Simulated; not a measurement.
System: difluoro(methoxy)borane, CH3BF2O, charge 0, multiplicity 1. 
Structure (B3LYP-D3(BJ)/def2-TZVP minimum search):
```
O
B 1 1.3394
F 2 1.3257 1 119.33
F 2 1.3340 3 117.66 1 -179.99
C 1 1.4285 2 123.18 3 179.98
H 5 1.0893 1 108.31 2 121.60
H 5 1.0894 6 109.19 1 -117.82
H 5 1.0898 6 109.67 7 -120.18
```
Charge 0, spin multiplicity 1.

Total electronic energies in hartree. Valence correlation only, unless marked. No spin-orbit coupling. No relativistic terms. Basis-set limits of correlation are two-point, X^-3; Hartree-Fock from the larger set.

```
level                                program  energy (Eh)
----------------------------  --------------  -----------
PBE0-D3(BJ)/def2-TZVP        unnamed + dftd3   -339.63441
PBE0/def2-TZVPD                      unnamed          [?]
PBE0/def2-QZVPP                      unnamed          [?]
BHLYP/def2-TZVPD                     unnamed          [?]
CAM-B3LYP-D3(BJ)/def2-TZVPD  unnamed + dftd3   -339.89048
MP2/STO-3G                           unnamed   -333.78119
MP2/cc-pVQZ                          unnamed   -339.46125
SCS-MP2/cc-pVTZ                      unnamed   -339.33149
CCSD(T)/CBS(cc-pVTZ,cc-pVQZ)         unnamed    -339.5653
```

Problem. Fill in the missing entries.

Solution. 
- PBE0/def2-TZVPD, energy (Eh): -339.63254
- PBE0/def2-QZVPP, energy (Eh): -339.65059
- BHLYP/def2-TZVPD, energy (Eh): -339.84816
